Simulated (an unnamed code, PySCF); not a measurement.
Al(F)(NCO)(OH) (CHAlFNO2), SMILES O=C=[N][Al]([OH])[F].

Coordinates come from a B3LYP-D3(BJ)/def2-SVP optimisation. The structure was generated by enumeration; whether it is a known compound was not checked. One conformer was computed; it need not be the lowest.

Vertical ionisation energy (IE) and electron affinity (EA) in eV. Rows of orbital energies are one-electron estimates. Where ΔSCF, EOM or ADC give a negative EA the extra electron is unbound and the value depends on the basis.

```json
[
 {"level": "−ε(HOMO), −ε(LUMO), PBE0/def2-TZVP (PySCF)", "IE": "8.99", "EA": "0.94"},
 {"level": "−ε(HOMO), −ε(LUMO), PBE/def2-TZVP (PySCF)", "IE": "7.53", "EA": "1.80"},
 {"level": "ΔSCF, PBE0/def2-SVPD (unnamed code), final states of multiplicity 2 and 2", "IE": "11.43", "EA": "-0.07"},
 {"level": "ΔSCF, PBE/def2-SVPD (unnamed code), final states of multiplicity 2 and 2", "IE": "10.96", "EA": "0.07"}
]
```

Q: What vertical singlet–triplet gap does ΔSCF give with PBE0/def2-SVPD (unnamed code) and with PBE/def2-SVPD (unnamed code)? (An estimate is asked for; the answer gives what the named calculation found.)

A: 6.33 and 6.04 eV (triplet above singlet where positive).
